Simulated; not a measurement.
Values are calculated unless marked as measured or tabulated.
Question: The mean radii <r> (bohr) of the occupied orbitals of an atom or ion are listed with their occupations. Code: a radial shooting solver on a logarithmic mesh with Libxc functionals. Model: Dirac Kohn-Sham, BLYP, spin-unpolarised, spherical densities, finite nucleus; Fermi nuclear charge, rms radius of each element as measured or else 0.836 A^(1/3) + 0.57 fm.

orbital  occ.      <r>
1s1/2       2  0.01162
2s1/2       2  0.04784
2p1/2       2  0.03804
2p3/2       4  0.04974
3s1/2       2   0.1253
3p1/2       2   0.1168
3p3/2       4   0.1376
3d3/2       4   0.1179
3d5/2       6   0.1239
4s1/2       2   0.2691
4p1/2       2   0.2655
4p3/2       4   0.3043
4d3/2       4   0.2968
4d5/2       6   0.3077
4f5/2       6   0.2879
4f7/2       8   0.2930
5s1/2       2   0.5281
5p1/2       2   0.5380
5p3/2       4   0.6027
5d3/2       4   0.6290
5d5/2       3   0.6463

Name the element and its charge. Open shells, if any, fill j = l - 1/2 first.

Answer: Z = 102, nobelium, charge +27: No27+ in [Xe] 4f14 5d7. The 1s radius gives Z: for a bare nucleus <r> = (2 gamma + 1)/(2Z) with gamma = sqrt(1 - (Z/c)^2), 0.01145 bohr for Z = 102, and screening makes it slightly larger (0.01162 here). The occupations add up to 75, and the charge is Z minus that.

Cost: the run behind this took 0.15 s on one thread (processor not recorded).
